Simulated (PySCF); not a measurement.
All values below come from B3LYP-D3(BJ)/def2-TZVP // B3LYP-D3(BJ)/def2-SVP run with PySCF. Gas-phase values, no solvent. One relaxed conformer stands for a flexible species; it need not be the lowest. B3LYP has the VWN-RPA correlation part, as in Gaussian. Excitations are Tamm–Dancoff values on a coarser integration grid. The basis has no diffuse functions, so Rydberg states are missing or too high.

Reference species (SMILES): `C[N](C)[In]([Br])[Br]` (C–N–In–Br torsion 180°) (neutral, multiplicity 1).

```json
{
 "HOMO": "-6.42 eV",
 "T1 excitation (TDA)": "2.41 eV",
 "S1–T1 gap (TDA)": "0.37 eV"
}
```

Changed species: `C[N](C)[In]([Br])[N](C)C` (C–N–In–Br torsion 174°, Br–In–N–C torsion -11°) (2 of 3 Br replaced by N(CH3)2; the reference has 1 of 3 Br replaced by N(CH3)2).

Q: Give the shifts of the HOMO, T1 excitation (TDA) and S1–T1 gap (TDA).

A: the HOMO rises by 0.59 eV, to -5.83 eV; the T1 excitation (TDA) rises by 0.18 eV, to 2.59 eV; the S1–T1 gap (TDA) increases by 0.09 eV, to 0.46 eV.
